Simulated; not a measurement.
`C[BH][Al]([CH3])[F]` + `C[SiH3]` → `[CH3][Al]([F])[CH2][SiH3]` + `BC`  (formal exchange of groups at the Al–B bond)

Computed with an electronic-structure code on PBE0-D4/def2-TZVP structures; ΔE is electronic, products minus reactants. CCSD(T)/CBS is the MP2 limit (def2-TZVPP, def2-QZVPP) plus CCSD(T) − MP2 in def2-TZVPP, frozen cores. This one scheme is used for every species. Functionals use def2-TZVPP. One conformer a species, not always the lowest.

| level | ΔE (kJ/mol) |
| --- | --- |
| PBE-D4 | -38.8 |
| ωB97M-V | -50.8 |
| CCSD/def2-TZVPP | -46.9 |
| MP2/def2-QZVPP | -56.1 |

**Question.** What does CCSD(T)/CBS give? (An estimate is asked.)

**Answer.** The calculation gave: -48.1 kJ/mol. The listed levels differ from it by 9.3, -2.7, 1.2, -8.0 kJ/mol.

Largest T1 diagnostic among the species: 0.011.

The D4 term adds −3.9 kJ/mol with B3LYP and −2.2 kJ/mol with PBE0; it sums over pairs of atoms, weighted by their polarisabilities, and B3LYP, whose exchange is more repulsive, gets the larger term. From PBE to PBE0 (25 % exact exchange), in def2-TZVPP and without D4, ΔE moves by −4.0 kJ/mol.

B3LYP here is the variant with VWN-RPA as its local correlation; programs differ in this.

CCSD(T)/CBS has its own doubt, a few kJ/mol and more with outer-core shells, so smaller differences from it don't rank the levels.

Wall-clock times of runs on species here (7 to 13 atoms): PBE-D4/def2-TZVPP single point (4 runs), 0.75 to 5 s each; CCSD(T)/def2-TZVPP single point (4 runs), 3.9 s to 6.4 min each. They ran on 2 to 4 threads of various AMD EPYC and Arm Neoverse processors (where recorded). Some hosts were shared, and the program was a development build.
